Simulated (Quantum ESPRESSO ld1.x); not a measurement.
All-electron atom: the rhodium ion Rh2+ in [Kr] 4d7.

All-electron calculation, scalar-relativistic Kohn-Sham, LDA (Slater exchange, Perdew-Wang correlation), spin-polarised, spherical densities, point nucleus; open shells are filled with parallel spins first. Program: ld1.x of Quantum ESPRESSO 7.5.

Energy parts (eV):
| part | energy |
|---|---|
| total | -130030.79 |
| kinetic | 134632.54 |
| electron-nucleus | -313099.27 |
| Hartree | 52062.57 |
| exchange-correlation | -3626.62 |

Orbitals (lengths in bohr, moments of r in powers of bohr; <r^-3> diverges for s and p1/2; r(max) is where P^2 peaks; r(90%) holds 90 % of the orbital's charge):
| orbital | occ. | eigenvalue (eV) | <r^2> | r(90%) | <r^-3> | r(max) |
|---|---|---|---|---|---|---|
| 1s up | 1 | -23030.1 | 0.001441 | 0.0586 | - | 0.02120 |
| 1s down | 1 | -23030.1 | 0.001441 | 0.0586 | - | 0.02120 |
| 2s up | 1 | -3357.92 | 0.02379 | 0.219 | - | 0.1199 |
| 2s down | 1 | -3357.45 | 0.02379 | 0.219 | - | 0.1199 |
| 2p up | 3 | -3013.61 | 0.01871 | 0.202 | 3241 | 0.09578 |
| 2p down | 3 | -3013.24 | 0.01871 | 0.202 | 3241 | 0.09577 |
| 3s up | 1 | -616.957 | 0.1754 | 0.577 | - | 0.3519 |
| 3s down | 1 | -616.620 | 0.1753 | 0.577 | - | 0.3519 |
| 3p up | 3 | -503.798 | 0.1778 | 0.590 | 564.3 | 0.3449 |
| 3p down | 3 | -503.432 | 0.1777 | 0.589 | 564.3 | 0.3449 |
| 3d up | 5 | -322.307 | 0.1643 | 0.589 | 76.51 | 0.2909 |
| 3d down | 5 | -321.820 | 0.1641 | 0.589 | 76.52 | 0.2910 |
| 4s up | 1 | -104.381 | 1.083 | 1.42 | - | 0.8802 |
| 4s down | 1 | -102.381 | 1.080 | 1.42 | - | 0.8785 |
| 4p up | 3 | -72.2584 | 1.323 | 1.59 | 90.73 | 0.9422 |
| 4p down | 3 | -70.1934 | 1.322 | 1.59 | 91.21 | 0.9402 |
| 4d up | 5 | -26.8328 | 2.470 | 2.26 | 7.193 | 1.130 |
| 4d down | 2 | -24.8558 | 2.553 | 2.31 | 7.087 | 1.130 |

The highest occupied level is 4d down at -24.856 eV. The density falls to 0.001 e/bohr^3 at r = 3.42 bohr. For comparison, the ionisation energy in NIST's Atomic Spectra Database is 31.060 eV (semi-empirical). In exact Kohn-Sham theory the highest level is minus the ionisation energy, but local and semilocal functionals leave it too shallow, through self-interaction and a potential that decays too fast; potentials with the right tail come closer. Spin moment in Bohr magnetons: 3.

Time and hardware: the run behind this needed 1.1 s (wall time) on one thread (processor not recorded).
